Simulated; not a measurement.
Results of a calculation; reference values are marked as such.
Species: the radon ion Rn49+. Configuration: [Kr] 4d1.

Code: a radial shooting solver on a logarithmic mesh with Libxc functionals. Model: scalar-relativistic Kohn-Sham, exchange-only LDA, spin-polarised, spherical densities, point nucleus; open shells are filled with parallel spins first (spin-orbit coupling, left out, can overturn this in heavy ions).

Energy parts (hartree):
part                   energy
total             -21820.5026
kinetic            25289.4455
electron-nucleus  -51108.7313
Hartree             4298.6960
exchange            -299.9128

Orbitals (lengths in bohr, moments of r in powers of bohr; <r^-3> diverges for s and p1/2; r(90%) holds 90 % of the orbital's charge):
orbital,occ.,eigenvalue (hartree),r(90%),<r>,<r^-3>,<1/r>
1s up,1,-3715.592,0.0277,0.01504,-,109.4
1s down,1,-3715.590,0.0277,0.01504,-,109.4
2s up,1,-752.5667,0.0984,0.06320,-,25.75
2s down,1,-752.5134,0.0984,0.06320,-,25.75
2p up,3,-652.3007,0.0946,0.05796,35890,22.19
2p down,3,-652.2546,0.0946,0.05795,35890,22.19
3s up,1,-251.2270,0.236,0.1613,-,9.654
3s down,1,-251.1882,0.236,0.1612,-,9.655
3p up,3,-222.7111,0.244,0.1634,8762,8.644
3p down,3,-222.6693,0.244,0.1633,8764,8.645
3d up,5,-196.3017,0.227,0.1475,1034,8.079
3d down,5,-196.2506,0.227,0.1475,1034,8.079
4s up,1,-117.2711,0.458,0.3239,-,4.654
4s down,1,-117.1261,0.458,0.3239,-,4.654
4p up,3,-106.7168,0.480,0.3364,2929,4.262
4p down,3,-106.5736,0.480,0.3364,2928,4.261
4d up,1,-96.26386,0.484,0.3331,339.7,3.988
4d down,0,-96.12047,0.484,0.3332,339.7,3.988

The highest occupied level is 4d up at -2619.5 eV. The density falls to 0.001 e/bohr^3 at r = 0.88 bohr. Summed over all electrons, <r^2> = 1.664 bohr^2, which gives a Langevin (diamagnetic) susceptibility term of -1.32 x 10^-6 cm^3/mol. For comparison, the ionisation energy in NIST's Atomic Spectra Database is 2674 eV (theoretical). In exact Kohn-Sham theory the highest level is minus the ionisation energy, but local and semilocal functionals leave it too shallow, through self-interaction and a potential that decays too fast; potentials with the right tail come closer.

Time and hardware: the calculation behind this took 0.21 s of wall time on one thread (processor not recorded).
